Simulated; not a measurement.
W XLVIII, 27 electrons, occupied as [Ar] 3d9. All-electron calculation, scalar-relativistic Kohn-Sham, PBE, spin-polarised, spherical densities, finite nucleus; open shells are filled with parallel spins first (spin-orbit coupling, left out, can overturn this in heavy ions); Fermi nuclear charge, rms radius 5.3658 fm. Program: a radial shooting solver on a logarithmic mesh with Libxc functionals.

Unscreened Slater integrals over Kohn-Sham orbitals (hartree). They are taken over the spin-up orbitals. Empty in this configuration: 4s.

integral     value
F0(3d,3d)   5.1689
F2(3d,3d)   2.6523
F4(3d,3d)   1.7109
F0(3d,3p)   4.8171
F2(3d,3p)   2.3187
G1(3d,3p)   2.5112
G3(3d,3p)   1.6681
F0(3d,3s)   4.7978
G2(3d,3s)   1.9526
F0(3d,4s)   2.9154
G2(3d,4s)  0.28221
F0(3p,3p)   4.6119
F2(3p,3p)   2.3124
F0(3p,3s)   4.5894
G1(3p,3s)   2.9966
F0(3p,4s)   2.8608
G1(3p,4s)  0.29752
F0(3s,3s)   4.5770
F0(3s,4s)   2.8560
G0(3s,4s)  0.22708
F0(4s,4s)   2.3282

Derived for the open shells (J is the average intra-shell exchange parameter used in DFT+U). 3d: Racah B = F2/49 - 5 F4/441 = 0.03473 hartree, C = 35 F4/441 = 0.1358 hartree, C/B = 3.91, F4/F2 = 0.645, J = (F2 + F4)/14 = 0.3117 hartree.

Time and hardware: the calculation behind this needed 0.12 s of wall time on one thread (processor not recorded).
